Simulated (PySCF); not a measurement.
Choosing a molecule for a target property.

Each SMILES stands for a single optimised conformer of the isolated species, non-relativistic unless stated. Electronic properties by PySCF.

The conformers computed, where there is a choice (atom-mapped SMILES and torsion angles):
- `[CH3:1][CH:2]([CH3:3])[N:4]([NH2:5])[CH:6]1[CH2:7][CH2:8]1`: C1–C2–N4–N5 65°, C2–N4–C6–C7 147°, H–N5–N4–C2 -154°, H–N5–N4–C2 88°
- `[F:1][C:2]1=[C:3]([CH:4]([F:5])[F:6])[CH2:7][CH:8]=[CH:9][O:10]1`: C2–C3–C4–F5 122°
- `[CH3:1][O:2][CH2:3][Si@@H:4]([PH2:5])[SiH:6]([CH3:7])[CH3:8]`: C1–O2–C3–Si4 176°, O2–C3–Si4–P5 -75°, C3–Si4–Si6–C7 51°, H–P5–Si4–C3 68°, H–P5–Si4–C3 161°
- `[CH3:1][CH2:2][CH2:3][SiH2:4][SiH:5]([SiH3:6])[SiH3:7]`: C1–C2–C3–Si4 180°, C2–C3–Si4–Si5 -176°, C3–Si4–Si5–Si6 57°
- `[CH3:1][CH2:2][C:3]([CH3:4])([F:5])[CH2:6][CH3:7]`: C1–C2–C3–C4 177°, C2–C3–C6–C7 -60°
- `[CH2:1]=[CH:2][CH2:3][Si:4]([F:5])([O:6][CH3:7])[O:8][CH3:9]`: C1–C2–C3–Si4 -110°, C2–C3–Si4–F5 -59°, C3–Si4–O6–C7 -178°, C3–Si4–O8–C9 -61°

The conformers of `C#C[C@]12C=C[C@]3(C)[C@H]1[C@@H]32` aren't listed.

Question: Wanted: dipole moment above 2.7 D (PBE0/pcSseg-1) and smallest rotational constant below 1 GHz (GFN2-xTB), at GFN2-xTB geometries. Which candidate meets both?
A. `C1[C@H](F)C(OC1=C)=C(F)F`
B. `CCC(C)(F)CC`
C. `CC(C)N(N)C1CC1`
D. `COC[Si@@H](P)[SiH](C)C`
E. `O1C(=C(CC=C1)C(F)F)F`
F. `CCC[SiH2][SiH]([SiH3])[SiH3]`

Answer: A. Computed values:
```csv
species,dipole moment,smallest rotational constant
CCC[SiH2][SiH]([SiH3])[SiH3],1.01 D,0.388 GHz
CC(C)N(N)C1CC1,1.53 D,1.257 GHz
CCC(C)(F)CC,1.85 D,1.749 GHz
COC[Si@@H](P)[SiH](C)C,2.08 D,0.638 GHz
O1C(=C(CC=C1)C(F)F)F,2.46 D,0.800 GHz
C1[C@H](F)C(OC1=C)=C(F)F,2.86 D,0.729 GHz
```

Question: Wanted: HOMO–LUMO gap above 7.6 eV (PBE0/pcSseg-1) and HOMO energy below -8 eV (PBE0/pcSseg-1), at GFN2-xTB geometries. Which candidate meets both?
A. `FC1=C(C(F)F)CC=CO1`
B. `C=CC[Si](F)(OC)OC`
C. `CC(C)N(N)C1CC1`
D. `C(C(CC)(F)C)C`
E. `C#C[C@]12C=C[C@]3(C)[C@H]1[C@@H]32`

Answer: D. Computed values:
| species | HOMO–LUMO gap | HOMO energy |
| --- | --- | --- |
| FC1=C(C(F)F)CC=CO1 | 6.38 eV | -6.90 eV |
| C#C[C@]12C=C[C@]3(C)[C@H]1[C@@H]32 | 6.51 eV | -6.46 eV |
| C=CC[Si](F)(OC)OC | 7.44 eV | -7.24 eV |
| CC(C)N(N)C1CC1 | 7.66 eV | -6.27 eV |
| C(C(CC)(F)C)C | 10.02 eV | -8.68 eV |

Time and hardware: 8 timed runs behind this (PBE0/pcSseg-1 NMR shielding; inputs of 15 to 23 atoms) took 21 s to 2.9 min of wall time each (median 75 s), on one thread of various Arm Neoverse and Intel Xeon processors (where recorded). Some hosts were shared with other jobs.
